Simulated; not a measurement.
Species: Rn. Configuration: [Rn]. Calculated with a radial shooting solver on a logarithmic mesh with Libxc functionals: scalar-relativistic Kohn-Sham, PBE, spin-polarised, spherical densities, finite nucleus; Fermi nuclear charge, rms radius 5.6915 fm; hard spherical wall at 20 bohr.

Normalised radial functions P(r) = r R(r), r in bohr:

r	5p	5d	6p
0.001957	0.0112	0.0001	0.0036
0.002278	0.0142	0.0001	0.0046
0.002652	0.0182	0.0002	0.0059
0.003088	0.0231	0.0003	0.0075
0.003595	0.0294	0.0005	0.0096
0.004185	0.0373	0.0007	0.0121
0.004872	0.0472	0.0011	0.0153
0.005672	0.0594	0.0016	0.0193
0.006603	0.0745	0.0024	0.0242
0.007687	0.0929	0.0036	0.0302
0.008949	0.1149	0.0053	0.0373
0.01042	0.1409	0.0078	0.0458
0.01213	0.1708	0.0115	0.0555
0.01412	0.2044	0.0168	0.0664
0.01644	0.2406	0.0243	0.0782
0.01913	0.2776	0.0348	0.0901
0.0221	0.3106	0.0485	0.1008
0.02573	0.3390	0.0679	0.1100
0.02995	0.3551	0.0936	0.1152
0.03487	0.3518	0.1267	0.1140
0.04059	0.3213	0.1676	0.1040
0.04725	0.2570	0.2161	0.0830
0.05501	0.1552	0.2698	0.0498
0.06404	0.0181	0.3243	0.0051
0.07455	-0.1428	0.3717	-0.0472
0.08679	-0.3051	0.4010	-0.0998
0.101	-0.4359	0.3987	-0.1418
0.1176	-0.4965	0.3510	-0.1606
0.1369	-0.4524	0.2484	-0.1449
0.1594	-0.2876	0.0904	-0.0897
0.1856	-0.0187	-0.1088	-0.0010
0.216	0.2985	-0.3181	0.1021
0.2495	0.5640	-0.4852	0.1860
0.2905	0.7143	-0.5809	0.2287
0.3381	0.6599	-0.5542	0.2009
0.3937	0.3847	-0.3890	0.0993
0.4583	-0.0570	-0.1029	-0.0534
0.5335	-0.5553	0.2548	-0.2127
0.6211	-0.9819	0.6145	-0.3260
0.7231	-1.2352	0.9055	-0.3500
0.8418	-1.2729	1.0746	-0.2659
0.9799	-1.1226	1.1017	-0.0868
1.141	-0.8615	1.0036	0.1469
1.328	-0.5784	0.8232	0.3831
1.546	-0.3395	0.6118	0.5752
1.8	-0.1732	0.4126	0.6929
2.095	-0.0759	0.2515	0.7260
2.439	-0.0281	0.1377	0.6828
2.817	-0.0092	0.0697	0.5909
3.28	-0.0023	0.0299	0.4659
3.818	-0.0005	0.0111	0.3374
4.445	-0.0001	0.0035	0.2244
5.174	0.0000	0.0009	0.1365
6.024	0.0000	0.0002	0.0749
7.013	0.0000	0.0000	0.0365
8.164	0.0000	0.0000	0.0155

5p: eigenvalue -127.80 eV, 3 radial nodes at r = 0.0652, 0.187, 0.450 bohr, <r> = 0.871 bohr, 90 % of the charge inside 1.25 bohr. 5d: eigenvalue -46.277 eV, 2 radial nodes at r = 0.171, 0.480 bohr, <r> = 1.08 bohr, 90 % of the charge inside 1.59 bohr. 6p: eigenvalue -7.717 eV, 4 radial nodes at r = 0.0650, 0.186, 0.436, 1.04 bohr, <r> = 2.48 bohr, 90 % of the charge inside 3.70 bohr.

Cost: the calculation behind this took 0.3 s on one thread (processor not recorded).
